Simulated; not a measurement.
Exchange energies: the exact (Fock) value of the Kohn-Sham orbitals and density-functional approximations, as 100 (|E| - |E exact|)/|E exact|, negative where the magnitude is too small. Species: Pd [Kr] 4d10; Ac+ [Rn] 7s2. Calculated with a radial shooting solver on a logarithmic mesh with Libxc functionals: non-relativistic Kohn-Sham, r2SCAN, spin-polarised, spherical densities, point nucleus; meta-GGA in the generalised Kohn-Sham scheme. Every spin shell is full or empty, so the densities are truly spherical. Functionals are evaluated on that one density, not self-consistently.

functional             Pd       Ac+
exact (hartree)  -139.033  -408.210
LDA                 -4.98     -3.68
G96                 +0.38     +0.42
APBE                +0.38     +0.18
TPSS                -0.20     -0.50
revTPSS             -0.86     -0.94
r2SCAN              -0.05     -0.24
MS2                 -0.52     -0.71
Tao-Mo              -0.74     -0.87
TASK                -2.28     -1.80

Timing: of two timed runs behind this, the shorter needed 0.29 s of wall time and the longer 0.44 s, on one thread (processor not recorded).
